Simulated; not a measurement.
`O[SiH](Br)O[SiH3]` → `O[SiH3]` + `O[Si]Br` at 600 K and 1 bar (silylene formation by 1,1-elimination).

Program: an electronic-structure code. Geometries: PBE0-D4/def2-TZVP. ΔE: electronic, gas phase. CCSD(T)/CBS adds triple-zeta CCSD(T) − MP2 to the extrapolated MP2 energy (def2 sets, frozen cores). For Br outer-core shells are correlated without core-valence functions, which leaves a few kJ/mol of doubt a bond. Scalar relativity is left out up to krypton. Each species was taken in one conformer, which may not be the lowest.

| species | CCSD(T)/CBS energy (Eh) | H − E (kJ/mol) | S (J/(mol·K)) |
| --- | --- | --- | --- |
| `O[SiH](Br)O[SiH3]` | -3305.02778 | 212.6 | 502.8 |
| `O[SiH3]` | -366.69042 | 135.7 | 307.9 |
| `O[Si]Br` | -2938.23569 | 72.2 | 335.6 |

H − E and S are ideal-gas, rigid-rotor, harmonic terms from PBE0-D4/def2-TZVP, for one conformer and one mirror image of each species. 1 Eh = 2625.50 kJ/mol, R = 8.31446 J/(mol·K).

**Question.** By hand: ΔE, ΔH, ΔS and ΔG.

**Answer.** ΔE = (-366.69042) + (-2938.23569) − (-3305.02778) = 0.10167 Eh = 266.9 kJ/mol. Δ(H − E) = 135.7 + 72.2 − 212.6 = -4.7, so ΔH = 262.2 kJ/mol. ΔS = 307.9 + 335.6 − 502.8 = 140.7 J/(mol·K). ΔG = 262.2 − 600 × (140.7)/1000 = 177.8 kJ/mol.

**Question.** By hand: the equilibrium constant, and the temperature at which ΔG would vanish if ΔH and ΔS stayed fixed.

**Answer.** log₁₀ K = −ΔG/(RT ln 10) = -15.5. ΔG = 0 at ΔH/ΔS = 1864 K.

The number of gas molecules changes by +1, which sets the sign of ΔS. A doubt of 5 kJ/mol in ΔE shifts log₁₀ K by 0.4 here. Other conformers and mirror images would add mixing entropy, several J/(mol·K) or more a flexible species. Modes under 60 cm⁻¹, often nearly free rotors, make the harmonic entropy too high. These are equilibria of isolated gas molecules and say nothing of rates. Largest T1 diagnostic: 0.012 (customary marks: 0.02 for closed shells, 0.045 for open ones).

Wall times of runs on species here (4 to 10 atoms): PBE0-D4/def2-TZVP relaxation (3 runs), 6 s to 4.5 min each; PBE0-D4/def2-TZVP vibrational analysis (3 runs), 22 s to 3 min each. They ran on 2 to 4 threads of AMD EPYC 7B13 (where recorded). Some hosts were shared, so the times are rough. The program was a development build.
